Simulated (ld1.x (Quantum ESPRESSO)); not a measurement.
## Building the ultrasoft potential for plutonium (PBE, scalar-relativistic).

```
Element                 : plutonium (Pu)
Generator               : ld1.x (Quantum ESPRESSO) 7.5
Type                    : ultrasoft
Functional              : PBE
Relativity              : scalar-relativistic
Frozen core             : [Xe] 4f14 5d10
Valence charge          : 16
Reference configuration : 5f6 6s2 6p6 6d0 7s2 7p0
Partial waves           : 6s (bound): rcut 1.80, rcutus 2.05 bohr; 7s (bound): rcut 1.80, rcutus 2.05 bohr; 6p (bound): rcut 2.30, rcutus 2.75 bohr; 7p (bound, empty): rcut 2.30, rcutus 2.75 bohr; 6d (bound, empty): rcut 2.85, rcutus 3.80 bohr; 6d channel at 0.55 Ry: rcut 2.85, rcutus 3.80 bohr; 5f (bound): rcut 1.00, rcutus 1.20 bohr; 5f channel at 1.15 Ry: rcut 1.00, rcutus 1.20 bohr
Local potential         : all-electron potential smoothed inside 2.60 bohr (lloc = -1)
Core correction         : none
Augmentation charge     : built from norm-conserving waves at rcut, not smoothed further
```

What the tests gave:

| Property | Result |
| --- | --- |
| Configuration tests | test run stopped at test 2 of 7 (negative rho) |
| Lowest eigenvalue of the overlap operator | -0.55 (d channel); it is negative, so in a basis up to 400 Ry S is not positive definite and the file is unfit for use |

An occupied level of the Bessel-basis test differs from the generator's by 0.86 Ry, so cutoffs and ghosts were not judged. Its overlap operator is not positive definite in a basis up to 400 Ry (lowest eigenvalue d -0.55), so the file is unfit for use: the generalised eigenproblem breaks down once the basis is large enough, and its test numbers describe a broken file. The potential misses its own reference levels by up to 1.4 eV, so it is not fit for use.

Generation and tests took about 2.6 s on one core of a shared server CPU.
